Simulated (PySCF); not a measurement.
Species: C2H3BN2.
SMILES: `C#[N+][BH2-]C#N`

Method used: PBE0-D3(BJ)/def2-SVP geometry optimisation, gas phase in PySCF 2.14.0.

Masses are those of the commonest isotopes; rigid-rotor values at the optimised geometry. 

Give the principal moments of inertia and the rotational constants in MHz.

Ia = 29.95, Ib = 176.47, Ic = 202.29 u·Å²; 505379 MHz·u·Å²/I gives A = 16877, B = 2864, C = 2498 MHz.

Classify the top.

A near-prolate asymmetric top; Ray's κ = -0.949.

What does the inertial defect say?

Not planar: Δ = Ic − Ia − Ib = -4.12 u·Å². For a rigid frame Δ = −2 Σ m c², so Σ m c² = 2.06 u·Å² lies off the ab plane, practically all of it from hydrogen. The atom farthest from that plane is 1.01 Å away.

Where do the levels up to J = 3 lie, in MHz?

Above 0(0,0):
J = 1: 1(0,1) 5362, 1(1,1) 19375, 1(1,0) 19741
J = 2: 2(0,2) 16079, 2(1,2) 29734, 2(1,1) 30830, 2(2,1) 72869, 2(2,0) 72876
J = 3: 3(0,3) 32137, 3(1,3) 45267, 3(1,2) 47460, 3(2,2) 88955, 3(2,1) 88991, 3(3,1) 159939, 3(3,0) 159939

Which types of transition are allowed, and where do some lines up to J = 2 fall?

The dipole components are |μa| = 8.11 D, |μb| = 1.57 D, |μc| = 0.00 D; the mirror of this Cs structure is the ab plane, so μc vanishes by symmetry and there are no c-type lines. Intensities carry the squares of the components, which stand as 1.00 : 0.04 (a : b). Some of the stronger lines:

| type | branch | J(Ka,Kc) | MHz | lower level (cm⁻¹) |
| --- | --- | --- | --- | --- |
| a | Q | 1(1,0) ← 1(1,1) | 366 | 0.646 |
| a | Q | 2(1,1) ← 2(1,2) | 1097 | 0.992 |
| a | R | 1(0,1) ← 0(0,0) | 5362 | 0.000 |
| a | R | 2(1,2) ← 1(1,1) | 10359 | 0.646 |
| a | R | 2(0,2) ← 1(0,1) | 10717 | 0.179 |
| a | R | 2(1,1) ← 1(1,0) | 11090 | 0.658 |
| b | Q | 1(1,0) ← 1(0,1) | 14379 | 0.179 |
| b | Q | 2(1,1) ← 2(0,2) | 14751 | 0.536 |
| b | R | 1(1,1) ← 0(0,0) | 19375 | 0.000 |
| b | R | 2(1,2) ← 1(0,1) | 24372 | 0.179 |
| b | Q | 2(2,0) ← 2(1,1) | 42046 | 1.028 |
| b | Q | 2(2,1) ← 2(1,2) | 43136 | 0.992 |
| b | R | 2(2,1) ← 1(1,0) | 53129 | 0.658 |
| b | R | 2(2,0) ← 1(1,1) | 53501 | 0.646 |

Estimate the classical rotational partition function at 50 K, 100 K and 298.15 K.

Point group Cs, symmetry number σ = 1; q = (√π/σ)·√((kT/h)³/(ABC)), k/h = 20836.6 MHz/K: 5420 at 50 K, 15300 at 100 K, 79000 at 298.15 K.

Whether it is a minimum is left open (no frequencies). Constants of a rigid frame at the computed geometry: no zero-point averaging, no centrifugal distortion. Quadrupole hyperfine structure (11B, 14N) is left out.

Run time: the PBE0-D3(BJ)/def2-SVP geometry optimisation behind this (8 atoms in its input) took 17 s of wall time on one thread of Arm Neoverse V1, with a peak memory of 0.36 GiB. The host was shared with other jobs, which can slow a run.
